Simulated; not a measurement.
Reactions of CH9NSSi2, SMILES `NC[SiH2]S[SiH3]`.

Isolated molecules relaxed with PBE0-D4/def2-TZVP; ΔE leaves out vibrations. CCSD(T)/CBS is the MP2 limit (def2-TZVPP, def2-QZVPP) plus CCSD(T) − MP2 in def2-TZVPP, frozen cores. This one scheme is used for every species. DFT in def2-TZVPP. For Br outer-core shells are correlated without core-valence functions, which leaves a few kJ/mol of doubt a bond. Scalar relativity is left out up to krypton. Each species was taken in one conformer, which may not be the lowest.

```
                                                                         reaction  r2SCAN-D4 (kJ/mol)  PBE0-D4 (kJ/mol)  ωB97X-V (kJ/mol)  PBE-D4 (kJ/mol)  CCSD(T)/CBS(def2) (kJ/mol)
                                  `NC[SiH2]S[SiH3]` + H₂ → `C[SiH2]S[SiH3]` + NH₃                -115              -113              -114             -107                        -118
`NC[SiH2]S[SiH3]` + `O[SiH](Br)O[SiH3]` → `[SiH3]O[SiH](Br)O[SiH3]` + `NC[SiH2]S`                 -35               -29               -43              -23                         -43
                      `NC[SiH2]S[SiH3]` + `BSC=C` → `BSC(=C)[SiH3]` + `NC[SiH2]S`                  67                66                62               66                          61
                                           `NC[SiH2]S[SiH3]` → `CS[SiH](N)[SiH3]`                 -32               -32               -30              -34                         -31
                              `NC[SiH2]S[SiH3]` + H–F → `F[SiH2]S[SiH3]` + CH₃NH₂                -146              -134              -147             -130                        -143
                             `NC[SiH2]S[SiH3]` + CH₃OH → `CO[SiH2]CN` + `[SiH3]S`                 -22               -15               -29              -11                         -25
                                            `NC[SiH2]S[SiH3]` → `CS[SiH2][SiH2]N`                 -19               -20               -18              -21                         -19
                                           `NC[SiH2]S[SiH3]` → `C[SiH](S)N[SiH3]`                -145              -135              -144             -128                        -149
                `NC[SiH2]S[SiH3]` + `BO[SiH2]S` → `BO[SiH2]S[SiH3]` + `NC[SiH2]S`                   2                 2                 0                4                           0
                                            `NC[SiH2]S[SiH3]` → `N[SiH2]CS[SiH3]`                 -16               -12               -18               -9                         -21
```

Largest T1 diagnostic: 0.014, for `BSC(=C)[SiH3]`.

Wall-clock times of runs on species here (2 to 14 atoms): PBE-D4/def2-TZVPP single point (21 runs), 0.1 to 4.9 s each on 2 to 4 threads, plus one NVIDIA H100 GPU for 6 of the runs; wB97X-V/def2-TZVPP single point (21 runs), 0.15 to 16 s each on 2 to 4 threads, plus one NVIDIA H100 GPU for 6 of the runs; CCSD(T)/def2-TZVPP single point (21 runs), 0.1 s to 6.1 min each on 2 to 4 threads, plus one NVIDIA H100 GPU for 7 of the runs; PBE0-D4/def2-TZVP vibrational analysis (11 runs), 0.15 s to 8.5 min each on 2 to 4 threads. They ran on various AMD EPYC, Arm Neoverse and Intel Xeon processors (where recorded). Some hosts and some GPUs were shared, and the program was a development build.
